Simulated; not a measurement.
Saddle height: PBE against PBE0 for 16 period-4 main-group species (kcal/mol; each level at its own relaxed geometries; where no basis is named, def2-TZVP; DFT functionals carry a dispersion term only where D3 is named).

```csv
species,quantity,PBE
"GeF2Cl2, singlet","C2v saddle (square planar, trans Cl/F, Cl/F; mode on F atoms) above the C2v minimum",42.6
"C2H10Ge2 (SMILES [CH3][GeH2][CH2][GeH3]), singlet",C1 saddle (; mode on H atoms) above the Cs minimum,0.8
"GeF2(CH3)2, singlet",Cs saddle (four-coordinate with largest angles of 121° and 108°; mode on H atoms) above the C2v minimum,0.5
"C2H4Ge (SMILES [CH]1=[CH][GeH2]1), singlet",C2v saddle (; mode on H atoms) above the C2v minimum,55.3
"GeCl2(OH)2, singlet",C2v saddle (tetrahedral; mode on H atoms) above the C2 minimum,0.1
"C2H6Ge2 (SMILES [GeH3][GeH]1[CH]=[CH]1), singlet",Cs saddle (; mode on H atoms) above the Cs minimum,0.4
"GeF3(CH3), singlet",C3v saddle (tetrahedral; mode on H atoms) above the C3v minimum,0.4
"GeFCl3, singlet","C2v saddle (square planar, trans Cl/Cl, Cl/F; mode on F/Cl atoms) above the C3v minimum",44.4
"GeF(CH3)3, singlet",Cs saddle (tetrahedral; mode on H atoms) above the C3v minimum,0.6
"Ge(CH3)4, singlet",Td saddle (tetrahedral; mode on H atoms) above the Td minimum,0.9
"Ga(Me)2(NH2), singlet",Cs saddle (trigonal planar; mode on H atoms) above the C2v minimum,0.1
"GeCl(OH)3, singlet",Cs saddle (tetrahedral; mode on H atoms) above the C3 minimum,0.4
"C2H8Ge2 (SMILES [GeH3]/[CH]=[CH]/[GeH3]), singlet",Cs saddle (; mode on H atoms) above the C2h minimum,1.0
"Ge(CH3)3(OH), singlet",Cs saddle (tetrahedral; mode on H atoms) above the Cs minimum,0.5
"GeH2(SiH3)2, singlet",Cs saddle (tetrahedral; mode on H atoms) above the C2v minimum,0.7
"GeCl3(CH3), singlet",C3v saddle (tetrahedral; mode on H atoms) above the C3v minimum,0.8
```

**Question.** In which direction, and by how much, should these PBE values differ from PBE0?

**Answer.** Over these rows PBE lies above PBE0 in 0 and below it in 11. Mean signed difference -0.81 kcal/mol (median -0.06), mean absolute 0.81 kcal/mol. Range: -5.4 (GeFCl3, singlet) to +0.0 (C2H10Ge2 (SMILES [CH3][GeH2][CH2][GeH3]), singlet); nearest: C2H10Ge2 (SMILES [CH3][GeH2][CH2][GeH3]), singlet; GeCl2(OH)2, singlet; C2H6Ge2 (SMILES [GeH3][GeH]1[CH]=[CH]1), singlet; Ga(Me)2(NH2), singlet; GeH2(SiH3)2, singlet.

| species | quantity | PBE | PBE0 | PBE − PBE0 |
|---|---|---|---|---|
| GeFCl3, singlet | C2v saddle (square planar, trans Cl/Cl, Cl/F; mode on F/Cl atoms) above the C3v minimum | 44.4 | 49.8 | -5.4 |
| GeF2Cl2, singlet | C2v saddle (square planar, trans Cl/F, Cl/F; mode on F atoms) above the C2v minimum | 42.6 | 47.8 | -5.2 |
| C2H4Ge (SMILES [CH]1=[CH][GeH2]1), singlet | C2v saddle (; mode on H atoms) above the C2v minimum | 55.3 | 57.0 | -1.6 |
| GeCl(OH)3, singlet | Cs saddle (tetrahedral; mode on H atoms) above the C3 minimum | 0.4 | 0.6 | -0.2 |
| GeF2(CH3)2, singlet | Cs saddle (four-coordinate with largest angles of 121° and 108°; mode on H atoms) above the C2v minimum | 0.5 | 0.6 | -0.1 |
| GeF3(CH3), singlet | C3v saddle (tetrahedral; mode on H atoms) above the C3v minimum | 0.4 | 0.4 | -0.1 |
| GeF(CH3)3, singlet | Cs saddle (tetrahedral; mode on H atoms) above the C3v minimum | 0.6 | 0.7 | -0.1 |
| Ge(CH3)4, singlet | Td saddle (tetrahedral; mode on H atoms) above the Td minimum | 0.9 | 0.9 | -0.1 |
| C2H8Ge2 (SMILES [GeH3]/[CH]=[CH]/[GeH3]), singlet | Cs saddle (; mode on H atoms) above the C2h minimum | 1.0 | 1.1 | -0.1 |
| Ge(CH3)3(OH), singlet | Cs saddle (tetrahedral; mode on H atoms) above the Cs minimum | 0.5 | 0.6 | -0.1 |
| GeCl3(CH3), singlet | C3v saddle (tetrahedral; mode on H atoms) above the C3v minimum | 0.8 | 0.9 | -0.1 |
| C2H10Ge2 (SMILES [CH3][GeH2][CH2][GeH3]), singlet | C1 saddle (; mode on H atoms) above the Cs minimum | 0.8 | 0.8 | 0.0 |
| GeCl2(OH)2, singlet | C2v saddle (tetrahedral; mode on H atoms) above the C2 minimum | 0.1 | 0.1 | 0.0 |
| C2H6Ge2 (SMILES [GeH3][GeH]1[CH]=[CH]1), singlet | Cs saddle (; mode on H atoms) above the Cs minimum | 0.4 | 0.4 | 0.0 |
| Ga(Me)2(NH2), singlet | Cs saddle (trigonal planar; mode on H atoms) above the C2v minimum | 0.1 | 0.1 | 0.0 |
| GeH2(SiH3)2, singlet | Cs saddle (tetrahedral; mode on H atoms) above the C2v minimum | 0.7 | 0.7 | 0.0 |

Energies are electronic, between relaxed structures, without zero-point terms. PBE0 is itself an approximate functional, so these are differences between two approximations. How the rows were picked: each rests on the lowest structure that PBE0 found for a species, and only if it has the bonds drawn (isomer and cluster sets apart). 27 such values of this class stand on points that pass the checks (modes over 15 cm⁻¹, clear bonding, no singlet with degenerate open orbitals and, where defined, T1 under 0.022 for singlets or 0.03 for open shells and <S²> within 0.1 of the pure value); species with a large T1 in CCSD(T) are not taken. For 22 of them PBE reaches like points (same bonds, angles within 12°, torsions within 30°, angle sums at three-coordinate atoms within 8°) that pass too; the other 5 are left out, so the spread may be understated. These 16, one a species, are a random draw from those not tabulated elsewhere. Differences are taken before rounding.

C2H4Ge (SMILES [CH]1=[CH][GeH2]1), singlet: The multiplicity was held at 1; other spin states were not compared, and one may lie lower.
